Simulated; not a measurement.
Reactions of C2H6O2Zn, SMILES `C[O][Zn][O]C`.

Calculated with an electronic-structure code (gas phase, PBE0-D4/def2-TZVP geometries, no zero-point term in ΔE). CBS: MP2 limit from def2 TZ/QZ plus the TZ coupled-cluster correction, frozen cores. DFT in def2-TZVPP. B3LYP here is the variant with VWN-RPA as its local correlation; programs differ in this. def2 core potentials past Kr. For Te outer-core shells are correlated without core-valence functions, which leaves a few kJ/mol of doubt a bond. Scalar relativity is left out up to krypton. Each species was taken in one conformer, which may not be the lowest.

```tsv
reaction	CCSD(T)/CBS(def2) (kJ/mol)
`C[O][Zn][O]C` + `CBO` → `CBOC` + `C[O][Zn][OH]`	-17
`C[O][Zn][O]C` + `OC([SiH3])S` → `CSC(O)[SiH3]` + `C[O][Zn][OH]`	-70
`C[O][Zn][O]C` + `OC(F)[TeH]` → `COC(F)[TeH]` + `C[O][Zn][OH]`	?
`C[O][Zn][O]C` + `CCO[SiH3]` → `CCCO[SiH3]` + `C[O][Zn][OH]`	-69
```

Question: Fill in the missing values. (Best estimate.)

Answer: The calculation gave: `C[O][Zn][O]C` + `OC(F)[TeH]` → `COC(F)[TeH]` + `C[O][Zn][OH]`: -19.7 kJ/mol.

Largest T1 diagnostic: 0.017, for `C[O][Zn][OH]`.

Wall-clock times of runs on species here (7 to 15 atoms): PBE0-D4/def2-TZVPP single point (10 runs), 1.2 to 4.3 s each; PBE0-D4/def2-TZVP vibrational analysis (8 runs), 39 s to 3.2 min each. They ran on 2 to 4 threads of various AMD EPYC and Arm Neoverse processors (where recorded). Some hosts were shared, so the times are rough. The program was a development build.
